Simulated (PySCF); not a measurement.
## Substituent effects on chemical shifts

Parent skeleton `[CH3:1][C:2](=[O:3])[O:4][SiH3:5]`; one hydrogen on atom 5 is replaced by X. Hydrogens on one atom are averaged.

[PySCF 2.14: PBE0-D3(BJ)/def2-SVP geometry; σ from GIAO-PBE0/pcSseg-1; no solvent; one computed conformer; relativity neglected; fast rotation and ring inversion assumed for equivalent nuclei]

Chemical shifts δ = σref − σ; 13C (σref 184.41), 29Si (σref 351.99), 1H (σref 31.27) against TMS; 17O (σref 334.56) against H2O, all at this level.

Parent (X = H): C1 22.2, C2 177.9, O3 471.2, O4 201.7, Si5 -34.2, H(C1) 2.07, H(Si5) 4.74 ppm. Effects are Δδ = δ(X) − δ(H), positive for deshielding.

**Question.** Order these by the shift of O4, most shielded first.
A. X = vinyl
B. X = NHSiH3
C. X = NMe2

**Answer.** A (-1.6 ppm), C (+33.6 ppm), B (+36.2 ppm).

Unscaled 17O shifts of doubly bonded oxygen tend to come out too high, by tens of ppm or more. Experimental scales use liquid or dissolved standards, which lie at an offset from isolated H2O (liquid H2O: subtract about 36 ppm).

Cost: 4 timed runs behind this (PBE0/pcSseg-1 NMR shielding; inputs of 11 to 19 atoms) needed 11 to 83 s of wall time each, on one thread of various Arm Neoverse and Intel Xeon processors. The hosts were shared, so the times are rough.
